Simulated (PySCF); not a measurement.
Method: PBE-D3(BJ)/def2-TZVP // PBE-D3(BJ)/def2-SVP run with PySCF 2.14.0. All species are isolated molecules in the gas phase. 

Reference species (SMILES): `c1cccc2cn(C)cc12` (neutral, multiplicity 1).

| Property | Value |
|---|---|
| hole reorganisation energy (four-point) | 0.130 eV |
| adiabatic ionisation energy (no zero-point term) | 6.83 eV |
| dipole moment | 3.17 D |
| HOMO | -4.43 eV |

Changed species: `B1C=c2ccccc2=C1` (E = [BH]; the reference has E = N(C)).

Problem. Give the shifts of the hole reorganisation energy (four-point), adiabatic ionisation energy (no zero-point term), dipole moment and HOMO.

Solution. the hole reorganisation energy (four-point) rises by 0.115 eV, to 0.245 eV; the adiabatic ionisation energy (no zero-point term) rises by 0.37 eV, to 7.20 eV; the dipole moment decreases by 1.21 D, to 1.96 D; the HOMO falls by 0.35 eV, to -4.78 eV.
